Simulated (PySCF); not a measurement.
# Trend along the halogens: MPb molecules

CCSD(T) with double-zeta basis sets in PySCF, for the lowest determinant that a PBE0 search found; no spin–orbit coupling. De refers to high-spin ground-configuration atoms.

```json
{"M": "F", "basis": "def2-SVP", "reference, frozen orbitals": "UHF, 5", "state (unpaired electrons)": "doublet (π ↑)", "Re (Å)": "2.069", "ωe (cm⁻¹)": "549", "De (eV)": "3.90"}
{"M": "Cl", "basis": "def2-SVP", "reference, frozen orbitals": "UHF, 9", "state (unpaired electrons)": "doublet (π ↑)", "Re (Å)": "2.499", "ωe (cm⁻¹)": "324", "De (eV)": "3.15"}
{"M": "I", "basis": "def2-SVP", "reference, frozen orbitals": "UHF, 8", "state (unpaired electrons)": "doublet (π ↑)", "Re (Å)": "2.852", "ωe (cm⁻¹)": "164", "De (eV)": "2.52"}
{"M": "At", "basis": "def2-SVP", "reference, frozen orbitals": "UHF, 8", "state (unpaired electrons)": "doublet (π ↑)", "Re (Å)": "2.940", "ωe (cm⁻¹)": "137", "De (eV)": "2.36"}
```

(1) The row for M = Br is missing. Estimate Re, ωe and De as the mean of the rows for Cl and I, and compare with the calculation.

Correlated steps freeze the inner cores (5 to 13 orbitals); shallow outer-core shells are correlated. Correlated levels converge slowly with the basis: in double zeta they bind strong bonds too weakly, by up to about 1 eV, and carry superposition errors of some tenths. These are scalar-relativistic numbers at best; spin–orbit coupling would shift them, the dissociation energy most. States were picked by a PBE0 search and need not be the measured ground states.

Answers

(1) The means are 2.675 Å, 244 cm⁻¹ and 2.83 eV. UHF-CCSD(T) in def2-SVP gives PbBr as a doublet (π ↑) with Re = 2.652 Å, ωe = 213 cm⁻¹, De = 2.94 eV, so the estimate is off by +2.4 pm, +15 % and -0.10 eV.
